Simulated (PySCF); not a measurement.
Al(Me)(OH)2(SH2) (CH7AlO2S), SMILES S.[CH3][Al]([OH])[OH] (of its parts, which are bonded in the computed structure), neutral, multiplicity 1.

Coordinates come from a PBE-D3(BJ)/def2-SVP optimisation. The structure was generated by enumeration; whether it is a known compound was not checked. One conformer was computed; it need not be the lowest.

All values below come from PBE-D3(BJ)/def2-SVP in PySCF.

Frequencies are harmonic and unscaled.

| mode | ν (cm⁻¹) | IR (km/mol) | moving atoms (share of kinetic energy) |
|---|---|---|---|
| 1 | 84 | 3.5 | O 32 %, C 21 %, H 20 %, S 20 % |
| 2 | 97 | 0.2 | H 94 % |
| 3 | 126 | 8.8 | O 47 %, H 16 %, S 14 %, Al 13 %, C 11 % |
| 4 | 156 | 3.4 | S 59 %, O 14 %, Al 11 %, H 9 % |
| 5 | 166 | 4.7 | H 35 %, O 26 %, C 20 %, Al 18 % |
| 6 | 209 | 35.2 | O 48 %, H 33 %, Al 12 % |
| 7 | 260 | 102.2 | H 60 %, Al 17 %, O 16 % |
| 8 | 276 | 55.7 | H 44 %, Al 28 %, O 24 % |
| 9 | 283 | 43.6 | H 94 % |
| 10 | 373 | 27.9 | H 77 %, O 18 % |
| 11 | 421 | 10.3 | H 92 % |
| 12 | 555 | 74.3 | H 40 %, O 29 %, C 28 % |
| 13 | 586 | 70.8 | H 64 %, C 17 %, O 15 % |
| 14 | 612 | 154.6 | H 86 %, O 9 % |
| 15 | 638 | 29.3 | H 70 %, C 15 %, O 10 % |
| 16 | 655 | 107.2 | H 61 %, O 21 %, C 14 % |
| 17 | 683 | 226.3 | H 67 %, O 18 %, C 8 % |
| 18 | 791 | 156.2 | Al 40 %, H 34 %, O 20 % |
| 19 | 846 | 121.7 | Al 45 %, O 36 %, H 17 % |
| 20 | 1167 | 24.7 | H 78 %, C 21 % |
| 21 | 1174 | 0.7 | H 97 % |
| 22 | 1380 | 0.6 | H 95 % |
| 23 | 1381 | 1.4 | H 95 % |
| 24 | 2113 | 463.3 | H 97 % |
| 25 | 2621 | 3.0 | H 97 % |
| 26 | 2965 | 4.6 | H 97 % |
| 27 | 3059 | 7.8 | H 91 %, C 9 % |
| 28 | 3066 | 7.7 | H 91 %, C 9 % |
| 29 | 3779 | 64.0 | H 94 % |
| 30 | 3814 | 50.6 | H 94 % |
